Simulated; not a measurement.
Results of a calculation; reference values are marked as such.
Zr IV, configuration [Kr] 4d1 (the NIST ground configuration). Code: a radial shooting solver on a logarithmic mesh with Libxc functionals. Model: scalar-relativistic Kohn-Sham, SCAN, spin-polarised, spherical densities, finite nucleus; open shells are filled with parallel spins first (spin-orbit coupling, left out, can overturn this in heavy ions); meta-GGA in the generalised Kohn-Sham scheme; Fermi nuclear charge, rms radius 4.2694 fm.

Local quantities along the radius. ELF = 1/(1 + alpha^2) is the electron localisation function; alpha = (tau - tau_W)/tau_unif compares the Pauli kinetic energy density with that of the uniform gas (summed over spins). tau is taken from the large components.

```
   r/bohr * ELF (the largest magnitude, 1, reaches the edge; | marks zero)
  0.00189 |                                                      *
 0.002461 |                                                      *
  0.00323 |                                                      *
  0.00424 |                                                      *
 0.005566 |                                                      *
 0.007247 |                                                      *
 0.009513 |                                                      *
  0.01249 |                                                      *
  0.01639 |                                                      *
  0.02134 |                                                     *
  0.02801 |                                                *
  0.03677 |                                   *
  0.04826 |                   *
  0.06284 |                 *
  0.08249 |                             *
   0.1083 |                                         *
   0.1421 |                                       *
   0.1851 |                      *
   0.2429 |               *
   0.3188 |                                *
   0.4185 |                                          *
   0.5449 |                                    *
   0.7153 |             *
   0.9388 |                  *
    1.232 |                                           *
    1.605 |                                          *
    2.106 |                      *
    2.765 |   *
    3.629 *
    4.725 *
    6.202 *
```

On this mesh the ELF has minima near r = 0.055, 0.24, 0.82 bohr, which separate the shells, and maxima near 0.12 (0.78), 0.42 (0.78), 1.4 (0.82).

The run behind this took 0.27 s of wall time on one thread (processor not recorded).
